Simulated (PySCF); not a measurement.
# Computed vibrations of Ra(OCH3)2

Ra(OCH3)2 (singlet). PySCF 2.14.0, RKS PBE0, Ra CRENBL with ECP78, O def2-SVP, C def2-SVP, H def2-SVP; non-relativistic Hamiltonian with scalar-relativistic core potentials where named; density fitting; no spin-orbit coupling. Central differences of gradients.

```xyz
11

Ra    0.0000    0.0000   -0.3912
O     1.9589    0.0000    0.9196
C     2.9131    0.0000    1.9006
H     3.9530    0.0000    1.4981
H     2.8567    0.8867    2.5740
H     2.8567   -0.8867    2.5740
O    -1.9589    0.0000    0.9196
C    -2.9131    0.0000    1.9006
H    -3.9530    0.0000    1.4981
H    -2.8567   -0.8867    2.5740
H    -2.8567    0.8867    2.5740
```

Run from Python with OMP_NUM_THREADS=2. Where DIIS fails, smearing, a level shift and second-order steps follow.
It took 100 s on 2 threads of Arm Neoverse V2, on a shared host.

Task: What are the harmonic wavenumbers and infrared intensities?

Result: Modes are labelled in C2v; negative numbers are unstable modes, those under 60 cm⁻¹ near the noise; a finer grid moves soft modes by up to 10 cm⁻¹.
| cm⁻¹ | km/mol | symmetry |
| --- | --- | --- |
| -45 | – | b2 |
| -45 | – | a2 |
| 34 | 1.8 | a1 |
| 106 | 14.0 | b1 |
| 123 | 0.0 | a2 |
| 147 | 60.9 | b2 |
| 150 | 33.8 | a1 |
| 337 | 139.8 | b1 |
| 350 | 29.4 | a1 |
| 1185 | 1.4 | b1 |
| 1185 | 9.0 | a1 |
| 1186 | 2.1 | b2 |
| 1187 | 0.0 | a2 |
| 1213 | 527.9 | b1 |
| 1231 | 303.1 | a1 |
| 1466 | 0.4 | b1 |
| 1466 | 0.0 | a1 |
| 1468 | 0.0 | a2 |
| 1468 | 0.1 | b2 |
| 1481 | 124.2 | b1 |
| 1486 | 82.2 | a1 |
| 2904 | 382.6 | b1 |
| 2909 | 236.7 | a1 |
| 2951 | 113.1 | b1 |
| 2952 | 126.2 | a1 |
| 2954 | 0.0 | a2 |
| 2954 | 235.8 | b2 |

Task: Is this a minimum?

Result: Probably not: 2 unstable, though so soft as to be near the noise; the lowest moves the atoms so:
```
Ra   0.00  0.00  0.00
O    0.00  0.01  0.00
C    0.00  0.02  0.00
H    0.00  0.43  0.00
H   -0.26 -0.18  0.24
H    0.26 -0.18 -0.24
O    0.00  0.01  0.00
C    0.00  0.02  0.00
H    0.00  0.43  0.00
H   -0.26 -0.18 -0.24
H    0.26 -0.18  0.24
```
